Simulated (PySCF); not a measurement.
Spectra and structures to be paired. Theory: TDDFT PBE0/def2-SVPD, vertical, gas phase, core orbitals frozen in the response in PySCF 2.14.0, density-fitted response routines. Geometries: GFN2-xTB; one conformer of each isolated species. Triplets are in the Tamm–Dancoff approximation.

A. `C/C=C(\C)[C@H](F)C#N`
B. `N[Si@H]1CCCO1`
C. `C=NC(=C)C/C=C\F`
D. `N#C[C@@H]1CC[C@@H](F)C1`
E. `CSCCC1CC1`

Lowest singlet levels (six at most, fewer where fewer were computed) with oscillator strengths:

1. 4.31 eV (f 0.036); 5.27 eV (f 0.020); 5.78 eV (f 0.062); 6.30 eV (f 0.051); 6.46 eV (f 0.036); 6.91 eV (f 0.069); T1 3.27 eV
2. 7.79 eV (f 0.000); 8.15 eV (f 0.006); 8.20 eV (f 0.005); 8.67 eV (f 0.006); 8.73 eV (f 0.021); 8.75 eV (f 0.002); T1 6.46 eV
3. 6.55 eV (f 0.033); 6.92 eV (f 0.001); 7.38 eV (f 0.019); 7.43 eV (f 0.025); 7.51 eV (f 0.022); 7.88 eV (f 0.019); T1 6.18 eV
4. 5.41 eV (f 0.000); 5.87 eV (f 0.016); 6.18 eV (f 0.021); 6.44 eV (f 0.019); 6.61 eV (f 0.005); 6.82 eV (f 0.007); T1 4.98 eV
5. 6.02 eV (f 0.019); 6.70 eV (f 0.138); 7.13 eV (f 0.147); 7.18 eV (f 0.022); 7.60 eV (f 0.073); 7.74 eV (f 0.115); T1 4.32 eV

Task: Match each spectrum to its molecule.

Result: 1 = C, 2 = D, 3 = B, 4 = E, 5 = A.
- A: S1 at 6.02 eV, HOMO→LUMO (80%), HOMO→LUMO+1 (19%); Löwdin shares by element: HOMO carbon 80% or more (atoms not listed hold the other 20%); LUMO carbon 44% or more, nitrogen 22% (atoms not listed hold the other 35%); HOMO -7.62 and LUMO -0.50 eV.
- B: S1 at 6.55 eV, HOMO→LUMO (95%); Löwdin shares by element: HOMO nitrogen 50%, silicon 14%, carbon 11% or more, hydrogen 9% or more (atoms not listed hold the other 16%); LUMO silicon 33%, hydrogen 29% or more, nitrogen 13% (atoms not listed hold the other 24%); HOMO -7.35 and LUMO 0.57 eV.
- C: S1 at 4.31 eV, HOMO→LUMO (82%), HOMO-2→LUMO (11%); Löwdin shares by element: HOMO carbon 55% or more, nitrogen 24% (atoms not listed hold the other 21%); LUMO carbon 52% or more, nitrogen 26% (atoms not listed hold the other 21%); HOMO -6.82 and LUMO -1.14 eV.
- D: S1 at 7.79 eV, HOMO→LUMO (26%), HOMO-1→LUMO (23%); Löwdin shares by element: HOMO carbon 42% or more, nitrogen 34% (atoms not listed hold the other 24%); LUMO carbon 26% or more, hydrogen 16% or more, nitrogen 12% (atoms not listed hold the other 46%); HOMO -9.37 and LUMO 0.25 eV.
- E: S1 at 5.41 eV, HOMO→LUMO (77%), HOMO→LUMO+1 (12%); Löwdin shares by element: HOMO sulfur 69%, carbon 18% or more; LUMO sulfur 45%, hydrogen 14% or more, carbon 14% or more (atoms not listed hold the other 27%); HOMO -6.22 and LUMO 0.62 eV.

Cost: 5 timed runs behind this (TDDFT PBE0/def2-SVPD; inputs of 15 to 19 atoms) took 30 to 54 s of wall time each (median 42 s), on one thread of AMD EPYC 9R45 or Arm Neoverse V1 (where recorded). Some hosts were shared, so the times are rough.
